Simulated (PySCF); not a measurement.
NMR data sheet: C₅H₉BO₂

* Formula: C5H9BO2
* SMILES: C=C=CB(OC)OC
* Point group of the computed structure: C1
* Carbon signals: 4
* Proton signals: 3

Numbering as in the mapped SMILES `[CH2:1]=[C:2]=[CH:3][B:4]([O:5][CH3:6])[O:7][CH3:8]`; H(Xn) means a hydrogen on atom n.

Relativity neglected, one conformer, gas phase, equivalent nuclei averaged. Shielding tensors at B3LYP/pcSseg-1 (GIAO); structure optimised with PBE0-D3(BJ)/def2-SVP; B3LYP/pcJ-1 coupling constants (spin–dipole term only in couplings to heteroatoms); PySCF.

Scale: TMS for $^{1}$H, $^{13}$C; $^{11}$B vs BF3·OEt2; $^{17}$O vs H2O (reference shieldings calculated alike).

| carbon | δC, type | δH (multiplicity, J in Hz) | HMBC from (abs. J ≥ 3 Hz) | span of the C tensor (ppm) |
| --- | --- | --- | --- | --- |
| C1 | 72.4, CH2 | 4.66 (d, 8.8) | H(C3) | 146 |
| C2 | 237.6, C | – | H(C3), H(C1) | 86 |
| C3 | 78.4, CH | 4.90 (t, 8.8) | H(C1) | 151 |
| C6/C8 | 52.7, CH3 | 3.63 (s) | – | 76 |

Other nuclei:
| atoms | nucleus | environment | δ (ppm) | σ (ppm) |
| --- | --- | --- | --- | --- |
| B4 | $^{11}$B | boron bonded to C, 2 O | 26.1 | 71.7 |
| O5/O7 | $^{17}$O | oxygen bonded to C, B | 102.8 | 231.3 |

Selected couplings (Hz, signed; the shortest-range and largest first, 30 at most; isotopes $^{13}$C, $^{1}$H, $^{11}$B): $^{1}J$(C1,H(C1)) 180.1, $^{1}J$(C3,H(C3)) 158.1, $^{1}J$(C6,H(C6)) 147.6, $^{1}J$(C1,C2) 108.0, $^{1}J$(C2,C3) 96.6, $^{1}J$(C3,B4) 94.7, $^{2}J$(C1,C3) 7.1, $^{2}J$(B4,H(C3)) -4.0, $^{3}J$(C1,B4) 3.8, $^{3}J$(C3,C6) 3.4, $^{3}J$(B4,H(C6)) 3.2, $^{4}J$(H(C1),H(C3)) -8.8, $^{4}J$(B4,H(C1)) -4.0.

δC 237.6: central carbon of an allene; the central sp carbon of an allene is among the most deshielded carbons of hydrocarbons. δC 78.4, 72.4: terminal carbon of a cumulated C=C=C unit. δC 52.7: methyl carbon bonded to O; the inductive effect lowers its shielding. δH 4.90, 4.66: hydrogen on a terminal carbon of a cumulated C=C=C unit; olefinic region. δH 3.63: hydrogen on a methyl carbon bonded to O; its carbon carries O, which withdraws density.

A carbon bonded to boron is broadened by the quadrupolar boron nucleus and is often missing from a measured spectrum. Splittings below 1 Hz are ignored in the labels, and close J values are merged. Shifts are as computed. Against solution values, carbons near 30 ppm lie about +2 ppm off and those near 130 ppm about +6 ppm. Of 1313 compounds with measured shifts, 239 miss one by over three times the rms of a fit or turn the order of signals round; such compounds aren't used in these exercises. Experimental scales use liquid or dissolved standards, which lie at an offset from isolated H2O (liquid H2O: subtract about 36 ppm).

Wall-clock times with 17 atoms in the input: B3LYP/pcSseg-1 NMR shielding, 41 s; B3LYP/pcJ-1 indirect spin-spin coupling, 2.7 min. They ran on one thread of Arm Neoverse N1. Each time covers all that its run computed. The hosts were shared with other jobs.
